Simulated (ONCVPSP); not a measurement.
**Mo: ONCV pseudisation with PBE, scalar-relativistic reference atom.**

Input for ONCVPSP 4.0.1:

```
# ATOM AND REFERENCE CONFIGURATION
# atsym  z   nc   nv     iexc    psfile
  Mo 42.00    6    4        4      upf
#
#   n    l    f
    1    0    2.00
    2    0    2.00
    2    1    6.00
    3    0    2.00
    3    1    6.00
    3    2   10.00
    4    0    2.00
    4    1    6.00
    4    2    5.00
    5    0    1.00
#
# PSEUDOPOTENTIAL AND OPTIMIZATION
# lmax
    2
#
#   l,   rc,      ep,       ncon, nbas, qcut
    0    0.55    0.00    4    8   17.00
    1    1.70    0.00    4    7    8.40
    2    2.40    0.00    4    8    5.90
#
# LOCAL POTENTIAL
# lloc, lpopt,  rc(5),   dvloc0
    4    5    0.35    0.00
#
# VANDERBILT-KLEINMAN-BYLANDER PROJECTORs
# l, nproj, debl
    0    2    2.70
    1    3    3.20
    2    2    0.50
#
# MODEL CORE CHARGE
# icmod, fcfact, rcfact
    1    0.15    0.00
#
# LOG DERIVATIVE ANALYSIS
# epsh1, epsh2, depsh
   -4.00    5.00    0.02
#
# OUTPUT GRID
# rlmax, drl
    6.00    0.01
#
# TEST CONFIGURATIONS
# ncnf
    4
# nvcnf
#   n    l    f
    4
    4    0    2.00
    4    1    6.00
    4    2    5.00
    5    0    0.00
#
    4
    4    0    2.00
    4    1    6.00
    4    2    4.00
    5    0    0.00
#
    4
    4    0    2.00
    4    1    6.00
    4    2    3.00
    5    0    0.00
#
    4
    4    0    2.00
    4    1    6.00
    4    2    4.00
    5    0    2.00
#
```

Command:

```bash
oncvpsp.x < Mo.dat > Mo.out
```

The program printed (shortened: citation, most of the input echo, consistency checks and plot data are left out):

```
ONCVPSP  (Optimized Norm-Conservinng Vanderbilt PSeudopotential)
scalar-relativistic version 4.0.1

#   n    l    f        energy (Ha)
    1    0    2.00    -7.2847040E+02
    2    0    2.00    -1.0288456E+02
    2    1    6.00    -9.1975058E+01
    3    0    2.00    -1.7512271E+01
    3    1    6.00    -1.3936975E+01
    3    2   10.00    -8.1208295E+00
    4    0    2.00    -2.3647141E+00
    4    1    6.00    -1.4143201E+00
    4    2    5.00    -1.3792070E-01
    5    0    1.00    -1.5018184E-01

Reference configufation results
  iterations    29
  all-electron total energy (Ha)   -4.04861934D+03

Begin loop to  construct optimized pseudo wave functions
and semi-local pseudopoentials for all angular momenta

Calculating optimized projector #   1

 for l=   0

    Fraction of norm inside rc  0.070762
    Optimizing pswf for qcut=  17.01 a_B^-1,  ecut= 144.63 Ha
    Residual kinetic energy error=  1.35D-02 Ha
 ERROR pspot:  first pseudo wave function has node,          program will stop
 ERROR pspot: try changing psp parameters for this l
```

The run stopped because the optimised pseudo-wave of the first projector has a node, so the radial equation cannot be inverted for a potential.

The run took about 0.42 s on one core of a shared server CPU.
